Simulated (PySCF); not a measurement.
The PySCF input:
```python
from pyscf import gto, scf
from pyscf.geomopt import geometric_solver

mol = gto.M(
    atom='''
C     1.61402765   -0.01986827   -0.74256776
Te   -0.01763951   -0.05393167    0.33928693
C    -1.39244037    0.31094542   -1.24248913
H     2.55424453   -0.18295263   -0.23488986
H     1.65213378    0.13803190   -1.83059184
H    -1.97947479    1.21429392   -0.97715543
H    -0.88776747    0.40343114   -2.15821556
H    -2.10764426   -0.53346162   -1.25993445
''',
    basis='sto-3g',
    charge=1,
    verbose=3,
)

def method(m):
    mf = scf.RHF(m)
    return mf

conv, mol_eq = geometric_solver.kernel(method(mol), maxsteps=100)
print('optimisation converged:', conv)
print(mol_eq.tostring(format='xyz'))
mf = method(mol_eq)
mf.kernel()
```

Task: What Mulliken (on the basis functions themselves) charges in atom order does PySCF with HF/STO-3G give?

Result: C1 -0.18, Te2 0.76, C3 -0.30, H4 0.18, H5 0.17, H6 0.13, H7 0.11, H8 0.13

Task: What is the computed number of basis functions (HF/STO-3G)?

Result: 42

Task: Give the HOMO-LUMO gap at the level HF/STO-3G.

Result: 11.48 eV

Task: Predict the nuclear repulsion energy from HF/STO-3G.

Result: 240.6939 Eh

Task: Give the total energy at the end of the optimisation at the level HF/STO-3G.

Result: -6624.5998 Eh

Task: Estimate the HOMO energy that HF/STO-3G returns for this input.

Result: -14.69 eV
